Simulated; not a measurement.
`CC(C)[O][Ga]([Br])[O][SiH3]`, charge 0, multiplicity 1.

Question: Give a relaxed structure at PBE0-D4/def2-TZVP (the Gaussian-basis code of the program). (Best estimate.)

Answer: the program gave:
Cartesian coordinates in Å:
```
C -1.086 2.265 -1.464
C -0.808 0.797 -1.225
C -0.116 0.142 -2.403
O 0.013 0.706 -0.065
Ga 0.080 -0.731 0.946
Br -1.304 -2.505 0.611
O 1.236 -0.754 2.271
Si 1.653 -1.777 3.480
H -0.149 2.801 -1.638
H -1.731 2.400 -2.335
H -1.577 2.709 -0.596
H -1.763 0.281 -1.048
H -0.719 0.234 -3.310
H 0.853 0.616 -2.580
H 0.047 -0.923 -2.218
H 2.635 -1.083 4.350
H 0.465 -2.161 4.289
H 2.271 -3.016 2.934
```
This is one stationary point; other conformers may exist.

Wall-clock time of a run on this molecule (18 atoms): PBE0-D4/def2-TZVP relaxation, 70 s. It ran on one NVIDIA H100 GPU, with 4 threads (processor not recorded). The GPU was shared, so the time is rough. The program was a development build.
